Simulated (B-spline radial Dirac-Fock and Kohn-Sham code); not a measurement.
**K-line shifts caused by a second vacancy in Fm⁷⁺**

System: the Fm⁷⁺ ion, [Rn] 5f7.

Calculated with a radial finite-basis atomic code, using relaxed Dirac-Fock hole states (ΔSCF) with Breit and QED corrections and a finite nucleus. Each two-hole energy is an average over J within one jj subconfiguration, not an observable level; in light atoms, where LS coupling holds, the j-resolved values are not observed lines, and for a K spectator the Kα1 hypersatellite is nearly forbidden. Correlation energy is missing from these numbers.

Lines without a spectator: Kα2 (K-L2) 115276.4 eV, Kα1 (K-L3) 121050.5 eV, Kβ3 (K-M2) 135130.0 eV, Kβ1 (K-M3) 136499.9 eV. Shifts in eV with one spectator hole (a dash: not computed, or left out as unreliable):

```tsv
spectator hole	Kα2	Kα1	Kβ3	Kβ1
K (1s)	+1639.2	+1892.4	+2164.1	+2225.7
L2 (2p1/2)	+244.2	+369.8	–	+607.2
L3 (2p3/2)	+116.6	+152.8	+337.5	–
M2 (3p1/2)	–	+65.7	+105.1	+127.2
M3 (3p3/2)	+20.74	–	+65.6	+71.0
M4 (3d3/2)	+5.24	+3.93	–	–
M5 (3d5/2)	-1.30	+5.30	–	–
```

Run: 90 s of CPU time on 1 thread of Neoverse-N1 (shared host), peak memory 0.62 GiB.
